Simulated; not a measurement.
Trial structure: C4H9N, drawn as C=CNCC.

```xyz
14

C     -0.9409    -0.3383    -0.4847
N      0.2649     0.1239     0.1980
C      1.5443    -0.0156    -0.4285
C      2.6524     0.3993     0.1778
C     -2.1814    -0.0892     0.3669
H     -0.8542    -1.4268    -0.6916
H     -1.0484     0.2010    -1.4506
H      0.1983     0.5587     1.1475
H      1.6164    -0.4654    -1.4116
H      2.6135     0.8527     1.1601
H      3.6118     0.2863    -0.3101
H     -2.2941     0.9972     0.5691
H     -2.0994    -0.6356     1.3304
H     -3.0830    -0.4483    -0.1727
```
Charge 0, spin multiplicity 1.

The numbers are results of PBE0-D3(BJ)/def2-TZVP, restricted, not measurements.

After 27 energy evaluations the energy has fallen by 28.61 kJ/mol and the intended bonds are there. The end point (C1): minimum.

Final geometry:
```xyz
14

C     -0.8884    -0.4312    -0.3775
N      0.2322     0.2670     0.2120
C      1.4564     0.2377    -0.4137
C      2.6554     0.3236     0.1655
C     -2.1888    -0.0293     0.2844
H     -0.7667    -1.5245    -0.3252
H     -0.9159    -0.1715    -1.4403
H      0.2793     0.1889     1.2177
H      1.3823     0.1809    -1.4973
H      2.7714     0.3749     1.2428
H      3.5494     0.3715    -0.4392
H     -2.3518     1.0464     0.1952
H     -2.1826    -0.2838     1.3483
H     -3.0319    -0.5507    -0.1729
```

Another start of this set ends 34.33 kJ/mol lower at this level (CC(C)=CN; C1). Bonds are judged by distance (1.2 times the sum of covalent radii, 1.32 for bridging hydrogen, 1.5 where pieces are held stiffly; atoms across a flat four-ring of two O, N, S or halogen bridges, and doubly bridged s-block atoms, are not joined).
